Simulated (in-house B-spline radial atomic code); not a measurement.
Inner levels of bohrium as electrons are removed. A shift is the extra binding of the orbital against the neutral atom ([Rn] 5f14 6d5 7s2). The density at the nucleus is averaged over the nuclear charge. Computed with a radial B-spline atomic code at the basis-set limit: Dirac-Hartree-Fock, average of the configuration, finite nuclei.

```json
{"ion": "Bh", "configuration": "[Rn] 5f14 6d5 7s2", "shift of 6d5/2 (eV)": "0", "shift of 2s1/2 (eV)": "0", "shift of 5d5/2 (eV)": "0", "radius of 6d5/2 (bohr)": "2.2411", "radius of 2s1/2 (bohr)": "0.04393", "radius of 5d5/2 (bohr)": "0.66364", "Σ<r²> (bohr²)": "85.106", "change of density at nucleus (bohr⁻³)": "-"}
{"ion": "Bh+", "configuration": "[Rn] 5f14 6d4 7s2", "shift of 6d5/2 (eV)": "9.0858", "shift of 2s1/2 (eV)": "9.797", "shift of 5d5/2 (eV)": "9.7788", "radius of 6d5/2 (bohr)": "2.0779", "radius of 2s1/2 (bohr)": "0.04393", "radius of 5d5/2 (bohr)": "0.66371", "Σ<r²> (bohr²)": "72.717", "change of density at nucleus (bohr⁻³)": "330.2"}
{"ion": "Bh2+", "configuration": "[Rn] 5f14 6d4 7s1", "shift of 6d5/2 (eV)": "?", "shift of 2s1/2 (eV)": "?", "shift of 5d5/2 (eV)": "?", "radius of 6d5/2 (bohr)": "?", "radius of 2s1/2 (bohr)": "?", "radius of 5d5/2 (bohr)": "?", "Σ<r²> (bohr²)": "?", "change of density at nucleus (bohr⁻³)": "?"}
{"ion": "Bh3+", "configuration": "[Rn] 5f14 6d4", "shift of 6d5/2 (eV)": "27.002", "shift of 2s1/2 (eV)": "28.823", "shift of 5d5/2 (eV)": "28.771", "radius of 6d5/2 (bohr)": "1.9393", "radius of 2s1/2 (bohr)": "0.04393", "radius of 5d5/2 (bohr)": "0.66359", "Σ<r²> (bohr²)": "52.469", "change of density at nucleus (bohr⁻³)": "-1372"}
{"ion": "Bh4+", "configuration": "[Rn] 5f14 6d3", "shift of 6d5/2 (eV)": "38.672", "shift of 2s1/2 (eV)": "42.149", "shift of 5d5/2 (eV)": "41.947", "radius of 6d5/2 (bohr)": "1.8559", "radius of 2s1/2 (bohr)": "0.04393", "radius of 5d5/2 (bohr)": "0.66361", "Σ<r²> (bohr²)": "46.934", "change of density at nucleus (bohr⁻³)": "-1252.1"}
{"ion": "Bh5+", "configuration": "[Rn] 5f14 6d2", "shift of 6d5/2 (eV)": "?", "shift of 2s1/2 (eV)": "?", "shift of 5d5/2 (eV)": "?", "radius of 6d5/2 (bohr)": "?", "radius of 2s1/2 (bohr)": "?", "radius of 5d5/2 (bohr)": "?", "Σ<r²> (bohr²)": "?", "change of density at nucleus (bohr⁻³)": "?"}
{"ion": "Bh6+", "configuration": "[Rn] 5f14 6d1", "shift of 6d5/2 (eV)": "64.047", "shift of 2s1/2 (eV)": "71.812", "shift of 5d5/2 (eV)": "71.045", "radius of 6d5/2 (bohr)": "1.7294", "radius of 2s1/2 (bohr)": "0.04393", "radius of 5d5/2 (bohr)": "0.66351", "Σ<r²> (bohr²)": "38.179", "change of density at nucleus (bohr⁻³)": "-915.1"}
```

(1) Fill in the row of Bh2+.

(2) Fill in the row of Bh5+.

Answers

(1) shift of 6d5/2 (eV): 17.707; shift of 2s1/2 (eV): 18.871; shift of 5d5/2 (eV): 18.847; radius of 6d5/2 (bohr): 2.0034; radius of 2s1/2 (bohr): 0.04393; radius of 5d5/2 (bohr): 0.66366; Σ<r²> (bohr²): 61.622; change of density at nucleus (bohr⁻³): -420.2.

(2) shift of 6d5/2 (eV): 51.05; shift of 2s1/2 (eV): 56.515; shift of 5d5/2 (eV): 56.078; radius of 6d5/2 (bohr): 1.7874; radius of 2s1/2 (bohr): 0.04393; radius of 5d5/2 (bohr): 0.66359; Σ<r²> (bohr²): 42.255; change of density at nucleus (bohr⁻³): -1099.4.

Run times: 7 timed runs behind this took 1.5 to 2.7 s of wall time each (median 1.9 s), on one thread (processor not recorded).
